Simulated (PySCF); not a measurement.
Compound: C6H10O.
InChI=1S/C6H10O/c1-2-6-4-3-5(1)7-6/h5-6H,1-4H2/t5-,6+

The closed-shell ground state was solved at several levels (PySCF, density fitting, gas phase, non-relativistic). Isolated species at its PBE0-D3(BJ)/def2-SVP geometry, gas phase.

```
          level  basis functions  total energy (Eh)  HOMO (eV)  LUMO (eV)  gap (eV)  dipole (D)
    B3LYP/pcJ-1              289          -309.8835      -7.15       0.99      8.14        1.54
  PBE0/pcSseg-1              169          -309.4732      -7.45       1.26      8.71        1.56
B3LYP/def2-SVPD              223          -309.6632      -7.25       0.35      7.60        1.65
```

Q: What might HF/pcSseg-1 (169 basis functions) give for the same quantities?

A: Total energy -307.8247 Eh, HOMO -11.44 eV, LUMO 4.15 eV, gap 15.59 eV, dipole 1.81 D.

Q: Over all these levels, which gives the widest orbital gap and which the narrowest?

A: HF/pcSseg-1 (Hartree–Fock, all exact exchange) has the widest, 15.59 eV, and B3LYP/def2-SVPD (global hybrid, 20 % exact exchange) the narrowest, 7.60 eV. Functional and basis both differ between the two, so the spread mixes both effects. The HOMO need not be the same orbital at Hartree–Fock and at DFT levels.

Q: How far do the dipole and the HOMO energy spread over the levels?

A: The dipole runs from 1.54 to 1.81 D (mean 1.64 D) and the HOMO from -11.44 to -7.15 eV.

Wall-clock times with 17 atoms in the input: HF/pcSseg-1 NMR shielding, 7.2 s; PBE0/pcSseg-1 NMR shielding, 16 s; B3LYP/pcJ-1 indirect spin-spin coupling, 45 s; TDDFT B3LYP/def2-SVPD, 98 s. They ran on one thread (processor not recorded). The times give a sense of scale, and aren't a controlled comparison.
